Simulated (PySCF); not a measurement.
Predicted microwave data (PBE0/pcSseg-1 in PySCF (dipole) on a GFN2-xTB geometry, gas phase) for one isomer of C7H13PSi:

* Rotational constants: A = 1282, B = 1050, C = 686.8 MHz
* Dipole components: |μa| = 0.41 D, |μb| = 0.47 D, |μc| = 1.02 D
* Inertial defect: -139.55 u·Å²
* κ: 0.22

Question: Which structure is it? (One computed conformer of each.)
A. `[CH3:1][CH2:2][c:3]1[cH:4][c:5]([CH3:6])[cH:7][p:8]1[SiH3:9]` with C1–C2–C3–C4 105°
B. `[CH3:1][CH2:2][p:3]1[cH:4][cH:5][c:6]([CH3:7])[c:8]1[SiH3:9]` with C1–C2–P3–C4 78°
C. `[CH2:1]=[CH:2][C:3]1=[C:4]([SiH3:5])[CH2:6][CH2:7][P:8]1[CH3:9]` with C1–C2–C3–C4 -179°, C3–C4–C6–C7 -14°, C4–C6–C7–P8 21°, C6–C7–P8–C9 78°, C2–C3–P8–C7 -170°

Answer: A. It is CCc1cc(C)cp1[SiH3], an asymmetric top, point group C1. The candidates at the same level (rigid rotor, commonest isotopes):

```tsv
SMILES	A (MHz)	B (MHz)	C (MHz)	μa (D)	μb (D)	μc (D)	Δ (u·Å²)	point group	rotor
CCc1cc(C)cp1[SiH3]	1282	1050	686.8	0.41	0.47	1.02	-139.55	C1	asymmetric top
CCp1ccc(C)c1[SiH3]	1598	927.1	654.2	0.16	0.90	1.22	-88.77	C1	asymmetric top
C=CC1=C([SiH3])CCP1C	1488	999.7	686.2	0.30	0.77	0.81	-108.56	C1	asymmetric top
```

`C=CC1=C([SiH3])CCP1C` has A 16 % too high; `CCp1ccc(C)c1[SiH3]` has A 25 % too high. No structure here is proved a minimum.

Cost: 3 timed runs behind this (PBE0/pcSseg-1 NMR shielding; inputs of 22 atoms) took 84 s to 2.7 min of wall time each, on one thread of Arm Neoverse N1 (where recorded). Some hosts were shared with other jobs, which can slow a run.
